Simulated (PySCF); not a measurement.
trans-PtCl2(CNMe)2, C4H6Cl2N2Pt (singlet state).
SMILES: `C[N+]#[C-]->[Pt]([Cl])([Cl])<-[C-]#[N+]C`

Method: PBE0-D3(BJ)/def2-SVP geometry optimisation, gas phase, def2 core potentials past Kr in PySCF 2.14.0.

Take the most abundant isotopes and a rigid rotor. 

Problem. Give the principal moments of inertia and the rotational constants in MHz.

Solution. Ia = 388.87, Ib = 1000.33, Ic = 1382.74 u·Å²; 505379 MHz·u·Å²/I gives A = 1300, B = 505.2, C = 365.5 MHz.

Problem. What kind of rotor is it?

Solution. An asymmetric top: κ = (2 × 505.2 − 1300 − 365.5)/(1300 − 365.5) = -0.70.

Problem. Is it planar, by Δ = Ic − Ia − Ib?

Solution. Not planar: Δ = Ic − Ia − Ib = -6.46 u·Å². For a rigid frame Δ = −2 Σ m c², so Σ m c² = 3.23 u·Å² lies off the ab plane, practically all of it from hydrogen. The atom farthest from that plane is 1.03 Å away.

Problem. Give the coordinates in the principal-axis frame, origin at the centre of mass.

Solution. The sense of each axis is arbitrary; atoms in the order of the calculation.
```json
{"atom": "Pt1", "mass (u)": "194.965", "a (Å)": "0.000", "b (Å)": "-0.002", "c (Å)": "0.000"}
{"atom": "Cl2", "mass (u)": "34.969", "a (Å)": "0.029", "b (Å)": "-2.340", "c (Å)": "0.001"}
{"atom": "C3", "mass (u)": "12.000", "a (Å)": "-1.952", "b (Å)": "-0.017", "c (Å)": "-0.002"}
{"atom": "N4", "mass (u)": "14.003", "a (Å)": "-3.113", "b (Å)": "-0.016", "c (Å)": "-0.002"}
{"atom": "C5", "mass (u)": "12.000", "a (Å)": "-4.517", "b (Å)": "0.000", "c (Å)": "0.002"}
{"atom": "H6", "mass (u)": "1.008", "a (Å)": "-4.898", "b (Å)": "-0.825", "c (Å)": "0.621"}
{"atom": "H7", "mass (u)": "1.008", "a (Å)": "-4.894", "b (Å)": "-0.117", "c (Å)": "-1.024"}
{"atom": "H8", "mass (u)": "1.008", "a (Å)": "-4.877", "b (Å)": "0.955", "c (Å)": "0.411"}
{"atom": "Cl9", "mass (u)": "34.969", "a (Å)": "-0.026", "b (Å)": "2.337", "c (Å)": "0.001"}
{"atom": "C10", "mass (u)": "12.000", "a (Å)": "1.952", "b (Å)": "0.019", "c (Å)": "0.002"}
{"atom": "N11", "mass (u)": "14.003", "a (Å)": "3.113", "b (Å)": "0.024", "c (Å)": "0.001"}
{"atom": "C12", "mass (u)": "12.000", "a (Å)": "4.517", "b (Å)": "0.028", "c (Å)": "-0.001"}
{"atom": "H13", "mass (u)": "1.008", "a (Å)": "4.891", "b (Å)": "0.081", "c (Å)": "1.032"}
{"atom": "H14", "mass (u)": "1.008", "a (Å)": "4.887", "b (Å)": "0.898", "c (Å)": "-0.562"}
{"atom": "H15", "mass (u)": "1.008", "a (Å)": "4.891", "b (Å)": "-0.893", "c (Å)": "-0.471"}
```

The dipole components are |μa| = 0.00 D, |μb| = 0.05 D, |μc| = 0.00 D.

PBE0-D3(BJ)/def2-SVP frequencies: not computed here. Constants of a rigid frame at the computed geometry: no zero-point averaging, no centrifugal distortion. A rigid rotor knows nothing of internal rotation, which can split or shift real lines. Quadrupole hyperfine structure (14N, 35Cl) is left out.

Time: 2.4 min of wall time; peak memory 0.79 GiB. Hardware: one thread, Arm Neoverse V2 (aarch64) (shared host). These figures are those of the optimisation.
